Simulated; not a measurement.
Reactions of BFH5NSi (`NB(F)[SiH3]`).

Calculated with an electronic-structure code (gas phase, PBE0-D4/def2-TZVP geometries, no zero-point term in ΔE). CBS: MP2 limit from def2 TZ/QZ plus the TZ coupled-cluster correction, frozen cores. This one scheme is used for every species. Double bonds are as drawn, so ΔE can hold a change between cis and trans. Functionals use def2-TZVPP. def2 core potentials past Kr. For As, Ge, Sb, Se, Te outer-core shells are correlated without core-valence functions, which leaves a few kJ/mol of doubt a bond. Scalar relativity is left out up to krypton. Each species was taken in one conformer, which may not be the lowest.

| reaction | CCSD(T)/CBS(def2) (eV) |
| --- | --- |
| `NB(F)[SiH3]` + `C/N=C/Cl` → `[SiH3]/N=C/Cl` + `CB(N)F` | -1.39 |
| `NB(F)[SiH3]` + `C[Se]CN` → `C[SiH2]B(N)F` + `NC[SeH]` | ? |
| `NB(F)[SiH3]` + `CCSSC` → `CSB(N)F` + `CCS[SiH3]` | -1.46 |
| `NB(F)[SiH3]` + `C[SiH](O)[SbH2]` → `N[B]([SiH3])[SbH2]` + `C[SiH](O)F` | ? |
| `NB(F)[SiH3]` + `CO[AsH2]` → `CO[AsH][SiH3]` + `NBF` | -0.40 |
| `NB(F)[SiH3]` + `O[SiH](F)[SeH]` → `O[SiH]([SiH3])[SeH]` + `NB(F)F` | -0.03 |
| `NB(F)[SiH3]` + H₂Te → `NB(F)[TeH]` + SiH₄ | -0.63 |
| `NB(F)[SiH3]` + `C[CH2][GeH2][SiH3]` → `CB(F)[SiH3]` + `N[CH2][GeH2][SiH3]` | 1.74 |
| `NB(F)[SiH3]` + `F[SiH](F)[SiH3]` → `FB[SiH3]` + `N[Si](F)(F)[SiH3]` | 0.65 |
| `NB(F)[SiH3]` + `B[Si](F)(Cl)O[SiH3]` → `BB(N)[SiH3]` + `F[Si](F)(Cl)O[SiH3]` | ? |

(1) Fill in the missing values. (Best estimate.)

Largest T1 diagnostic: 0.014, for `N[B]([SiH3])[SbH2]`.

Answers

(1) Computed: `NB(F)[SiH3]` + `C[Se]CN` → `C[SiH2]B(N)F` + `NC[SeH]`: -0.26 eV; `NB(F)[SiH3]` + `C[SiH](O)[SbH2]` → `N[B]([SiH3])[SbH2]` + `C[SiH](O)F`: -0.19 eV; `NB(F)[SiH3]` + `B[Si](F)(Cl)O[SiH3]` → `BB(N)[SiH3]` + `F[Si](F)(Cl)O[SiH3]`: -0.29 eV.

Wall times of runs on species here (3 to 14 atoms): PBE0-D4/def2-TZVPP single point (31 runs), 0.25 to 8 s each on 2 to 4 threads, plus one NVIDIA H100 GPU for one of the runs; PBE0-D4/def2-TZVP vibrational analysis (24 runs), 1.5 s to 13 min each on 2 to 4 threads. They ran on various AMD EPYC, Arm Neoverse and Intel Xeon processors (where recorded). Some hosts and some GPUs were shared with other jobs. The program was a development build.
